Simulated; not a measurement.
Pm4+, configuration [Kr] 4d10 4f3 5s2 5p5.5 6s0.5 (fractional occupations, a model configuration).

Method: scalar-relativistic Kohn-Sham, Wu-Cohen GGA, spin-polarised, spherical densities, point nucleus; open shells are filled with parallel spins first (spin-orbit coupling, left out, can overturn this in heavy ions); computed with a radial shooting solver on a logarithmic mesh with Libxc functionals.

Energy parts (eV):
part                      energy
total                 -272553.04
kinetic                290734.94
electron-nucleus      -659718.18
Hartree                102575.44
exchange-correlation    -6145.25

Orbitals (lengths in bohr, moments of r in powers of bohr; r(max) is where P^2 peaks):
| orbital | occ. | eigenvalue (eV) | <r^2> | r(max) |
|---|---|---|---|---|
| 1s up | 1 | -45073.80 | 0.0007318 | 0.01479 |
| 1s down | 1 | -45073.75 | 0.0007318 | 0.01479 |
| 2s up | 1 | -7374.837 | 0.01156 | 0.08381 |
| 2s down | 1 | -7374.789 | 0.01156 | 0.08381 |
| 2p up | 3 | -6592.421 | 0.009263 | 0.06761 |
| 2p down | 3 | -6592.368 | 0.009262 | 0.06761 |
| 3s up | 1 | -1653.512 | 0.07762 | 0.2387 |
| 3s down | 1 | -1652.383 | 0.07756 | 0.2386 |
| 3p up | 3 | -1407.848 | 0.07769 | 0.2339 |
| 3p down | 3 | -1406.724 | 0.07761 | 0.2338 |
| 3d up | 5 | -1070.672 | 0.06576 | 0.1919 |
| 3d down | 5 | -1069.790 | 0.06566 | 0.1918 |
| 4s up | 1 | -374.0167 | 0.3936 | 0.5511 |
| 4s down | 1 | -371.1996 | 0.3935 | 0.5510 |
| 4p up | 3 | -292.9981 | 0.4429 | 0.5748 |
| 4p down | 3 | -290.1897 | 0.4429 | 0.5746 |
| 4d up | 5 | -178.4192 | 0.5346 | 0.5996 |
| 4d down | 5 | -175.6333 | 0.5352 | 0.5993 |
| 4f up | 3 | -54.9606 | 0.9239 | 0.6134 |
| 4f down | 0 | -52.3177 | 0.9458 | 0.6140 |
| 5s up | 1 | -88.4342 | 2.065 | 1.248 |
| 5s down | 1 | -86.5393 | 2.087 | 1.254 |
| 5p up | 3 | -66.7600 | 2.636 | 1.387 |
| 5p down | 2.5 | -65.1102 | 2.667 | 1.395 |
| 5d up | 0 | -38.8308 | 4.449 | 1.736 |
| 5d down | 0 | -37.5231 | 4.512 | 1.748 |
| 6s up | 0.5 | -32.2329 | 9.466 | 2.763 |
| 6s down | 0 | -31.0851 | 9.507 | 2.791 |
| 6p up | 0 | -26.0858 | 12.47 | 3.172 |

The highest occupied level is 6s up at -32.233 eV. The configuration is held as typed, so some empty levels lie below it. Summed over all electrons, <r^2> = 36.38 bohr^2, which gives a Langevin (diamagnetic) susceptibility term of -28.8 x 10^-6 cm^3/mol.

Run on one thread of a shared host, so times are rough (Arm Neoverse V2): 0.27 s of CPU time, 0.27 s wall, 14 iterations on 2516 mesh points.
